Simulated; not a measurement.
## Molecular dynamics of H₁₆CO₇

input.yaml

```yaml
accuracy: low
crystal:
  lattice:
    - [6.476841, 0.0, 0.0]
    - [0.0, 6.476841, 0.0]
    - [0.0, 0.0, 6.476841]
  atoms:
    - { symbol: O, position: [0.27234914, 0.15003645, 0.50845635] }
    - { symbol: H, position: [0.18726889, 0.08122663, 0.40331885] }
    - { symbol: H, position: [0.35246522, 0.04273566, 0.57229965] }
    - { symbol: O, position: [0.92917001, 0.32485145, 0.71430727] }
    - { symbol: H, position: [0.86805089, 0.34771821, 0.57854477] }
    - { symbol: H, position: [1.06321306, 0.26695632, 0.67995466] }
    - { symbol: O, position: [0.83961817, 0.41580169, 0.30090944] }
    - { symbol: H, position: [0.96974823, 0.49589449, 0.29730832] }
    - { symbol: H, position: [0.73256836, 0.51258532, 0.25791073] }
    - { symbol: O, position: [0.57184229, 0.73957497, 0.15043786] }
    - { symbol: H, position: [0.62816641, 0.85387994, 0.22723724] }
    - { symbol: H, position: [0.67023326, 0.72229768, 0.03399696] }
    - { symbol: O, position: [0.22206443, 0.58703979, 0.35667023] }
    - { symbol: H, position: [0.32951442, 0.6376239, 0.26449913] }
    - { symbol: H, position: [0.27960879, 0.46156491, 0.41356808] }
    - { symbol: O, position: [0.98245211, 1.01950421, 0.22352276] }
    - { symbol: H, position: [0.9257233, 1.15543011, 0.19263302] }
    - { symbol: H, position: [0.99364501, 0.94338478, 0.09583745] }
    - { symbol: C, position: [0.82168269, 0.81612722, 0.6832753] }
    - { symbol: O, position: [0.86673367, 0.70291331, 0.86754086] }
    - { symbol: H, position: [0.7975142, 0.97688888, 0.72634989] }
    - { symbol: H, position: [0.90351959, 0.56022667, 0.82592295] }
    - { symbol: H, position: [0.95053712, 0.80684162, 0.57435686] }
    - { symbol: H, position: [0.68194434, 0.75553368, 0.60756776] }
basis:
  ecutwfc: 500.0
kpoints:
  mp_grid: { grid: [1, 1, 1] }
hamiltonian:
  xc: r2scan
  dispersion: d3bj
scf:
  occupations: { method: fermi_dirac, width: 0.02 }
  lower_state_search: "off"
md:
  timestep: 0.5
  n_steps: 40
  ensemble: nvt_langevin
  temperature: 500.0
  initial_velocities: maxwell_boltzmann
  seed: 750845
  friction: 0.02
```

Launched with:

```bash
$ dft run input.yaml --threads 1 --pin off --max-ram 3072MiB --backend cpu --events-out ev --progress --plain --runs-dir out
```

It starts from a partly relaxed structure (largest force component 0.31 eV/Å).

Output, in part (step lines):

```
md step     0: t =     0.00 fs  T =   479.2 K  F+E_penalty+E_count = -4489.53710309 eV  E_kin = 1.486490 eV  (9 SCF iters)
md step     1: t =     0.50 fs  T =   467.6 K  F+E_penalty+E_count = -4489.49608980 eV  E_kin = 1.450659 eV  (7 SCF iters)
md step     2: t =     1.00 fs  T =   418.1 K  F+E_penalty+E_count = -4489.39478982 eV  E_kin = 1.297053 eV  (7 SCF iters)
md step     3: t =     1.50 fs  T =   373.1 K  F+E_penalty+E_count = -4489.26233507 eV  E_kin = 1.157384 eV  (7 SCF iters)
md step     4: t =     2.00 fs  T =   325.6 K  F+E_penalty+E_count = -4489.13919583 eV  E_kin = 1.010209 eV  (7 SCF iters)
md step     5: t =     2.50 fs  T =   277.8 K  F+E_penalty+E_count = -4489.06090935 eV  E_kin = 0.861657 eV  (5 SCF iters)
md step     6: t =     3.00 fs  T =   283.4 K  F+E_penalty+E_count = -4489.03438101 eV  E_kin = 0.879158 eV  (5 SCF iters)
md step     7: t =     3.50 fs  T =   299.2 K  F+E_penalty+E_count = -4489.05837695 eV  E_kin = 0.928280 eV  (5 SCF iters)
md step     8: t =     4.00 fs  T =   324.7 K  F+E_penalty+E_count = -4489.11932905 eV  E_kin = 1.007272 eV  (5 SCF iters)
md step     9: t =     4.50 fs  T =   360.6 K  F+E_penalty+E_count = -4489.18788368 eV  E_kin = 1.118744 eV  (5 SCF iters)
md step    10: t =     5.00 fs  T =   357.0 K  F+E_penalty+E_count = -4489.22978001 eV  E_kin = 1.107607 eV  (7 SCF iters)
md step    11: t =     5.50 fs  T =   357.5 K  F+E_penalty+E_count = -4489.22549245 eV  E_kin = 1.109194 eV  (5 SCF iters)
md step    12: t =     6.00 fs  T =   345.0 K  F+E_penalty+E_count = -4489.16653570 eV  E_kin = 1.070276 eV  (5 SCF iters)
md step    13: t =     6.50 fs  T =   312.7 K  F+E_penalty+E_count = -4489.07027554 eV  E_kin = 0.970076 eV  (6 SCF iters)
md step    14: t =     7.00 fs  T =   293.2 K  F+E_penalty+E_count = -4488.96834126 eV  E_kin = 0.909708 eV  (5 SCF iters)
md step    15: t =     7.50 fs  T =   291.7 K  F+E_penalty+E_count = -4488.89545234 eV  E_kin = 0.904885 eV  (5 SCF iters)
md step    16: t =     8.00 fs  T =   327.8 K  F+E_penalty+E_count = -4488.87892675 eV  E_kin = 1.016969 eV  (6 SCF iters)
md step    17: t =     8.50 fs  T =   329.6 K  F+E_penalty+E_count = -4488.90207772 eV  E_kin = 1.022362 eV  (5 SCF iters)
md step    18: t =     9.00 fs  T =   330.9 K  F+E_penalty+E_count = -4488.94536135 eV  E_kin = 1.026480 eV  (5 SCF iters)
md step    19: t =     9.50 fs  T =   364.6 K  F+E_penalty+E_count = -4488.99994851 eV  E_kin = 1.131081 eV  (6 SCF iters)
md step    20: t =    10.00 fs  T =   378.9 K  F+E_penalty+E_count = -4489.04090606 eV  E_kin = 1.175539 eV  (7 SCF iters)
md step    21: t =    10.50 fs  T =   373.3 K  F+E_penalty+E_count = -4489.03949685 eV  E_kin = 1.158101 eV  (5 SCF iters)
md step    22: t =    11.00 fs  T =   335.2 K  F+E_penalty+E_count = -4489.00093189 eV  E_kin = 1.039853 eV  (6 SCF iters)
md step    23: t =    11.50 fs  T =   329.5 K  F+E_penalty+E_count = -4488.95130707 eV  E_kin = 1.022295 eV  (5 SCF iters)
md step    24: t =    12.00 fs  T =   326.9 K  F+E_penalty+E_count = -4488.90212236 eV  E_kin = 1.014134 eV  (6 SCF iters)
md step    25: t =    12.50 fs  T =   323.3 K  F+E_penalty+E_count = -4488.86834248 eV  E_kin = 1.002838 eV  (5 SCF iters)
md step    26: t =    13.00 fs  T =   309.4 K  F+E_penalty+E_count = -4488.84438696 eV  E_kin = 0.959974 eV  (5 SCF iters)
md step    27: t =    13.50 fs  T =   317.4 K  F+E_penalty+E_count = -4488.81992892 eV  E_kin = 0.984513 eV  (5 SCF iters)
md step    28: t =    14.00 fs  T =   305.4 K  F+E_penalty+E_count = -4488.79426563 eV  E_kin = 0.947323 eV  (5 SCF iters)
md step    29: t =    14.50 fs  T =   303.3 K  F+E_penalty+E_count = -4488.77437346 eV  E_kin = 0.941025 eV  (6 SCF iters)
md step    30: t =    15.00 fs  T =   290.0 K  F+E_penalty+E_count = -4488.77411451 eV  E_kin = 0.899792 eV  (7 SCF iters)
md step    31: t =    15.50 fs  T =   307.5 K  F+E_penalty+E_count = -4488.80248034 eV  E_kin = 0.953875 eV  (5 SCF iters)
md step    32: t =    16.00 fs  T =   333.2 K  F+E_penalty+E_count = -4488.85029613 eV  E_kin = 1.033811 eV  (5 SCF iters)
md step    33: t =    16.50 fs  T =   339.0 K  F+E_penalty+E_count = -4488.90430827 eV  E_kin = 1.051651 eV  (5 SCF iters)
md step    34: t =    17.00 fs  T =   362.6 K  F+E_penalty+E_count = -4488.94262992 eV  E_kin = 1.124893 eV  (5 SCF iters)
md step    35: t =    17.50 fs  T =   342.3 K  F+E_penalty+E_count = -4488.94796814 eV  E_kin = 1.061886 eV  (5 SCF iters)
md step    36: t =    18.00 fs  T =   326.8 K  F+E_penalty+E_count = -4488.91572470 eV  E_kin = 1.013836 eV  (5 SCF iters)
md step    37: t =    18.50 fs  T =   304.7 K  F+E_penalty+E_count = -4488.86661403 eV  E_kin = 0.945297 eV  (6 SCF iters)
md step    38: t =    19.00 fs  T =   285.2 K  F+E_penalty+E_count = -4488.83289299 eV  E_kin = 0.884890 eV  (6 SCF iters)
md step    39: t =    19.50 fs  T =   286.9 K  F+E_penalty+E_count = -4488.83118313 eV  E_kin = 0.889921 eV  (6 SCF iters)
md step    40: t =    20.00 fs  T =   297.6 K  F+E_penalty+E_count = -4488.85479758 eV  E_kin = 0.923084 eV  (7 SCF iters)
```

The run went to its last step. The mean temperature of the second half is 35 % below the set value. A run of 0.02 ps of so small a system gives no equilibrium averages. Limits of this set-up: coarse k mesh, low accuracy level.

Mean squared displacements from the first frame to the last, about the centre of mass: O 0.02 Å², H 0.07 Å², C 0.01 Å².

Last frame:

```xyz
24
Lattice="6.4768 0.0000 0.0000 0.0000 6.4768 0.0000 0.0000 0.0000 6.4768" Properties=species:S:1:pos:R:3
O 1.884 0.896 3.312
H 1.356 0.583 2.562
H 1.956 0.120 3.853
O 5.926 2.237 4.454
H 5.541 2.300 3.568
H 6.754 1.726 4.350
O 5.440 2.688 1.991
H 6.181 3.307 1.974
H 4.665 3.184 1.735
O 3.746 4.697 0.916
H 3.907 5.450 1.522
H 4.409 4.708 0.221
O 1.561 3.774 2.382
H 2.175 3.947 1.617
H 1.992 3.046 2.809
O 6.316 6.730 1.517
H 5.994 7.650 1.231
H 6.582 6.194 0.732
C 5.247 5.319 4.491
O 5.626 4.423 5.539
H 5.439 6.301 4.764
H 5.844 3.595 5.101
H 5.787 5.125 3.607
H 4.178 5.281 4.337
```

The run took 11 min on 1 thread of Arm Neoverse N1, with other jobs on the host, peak memory 0.63 GiB.
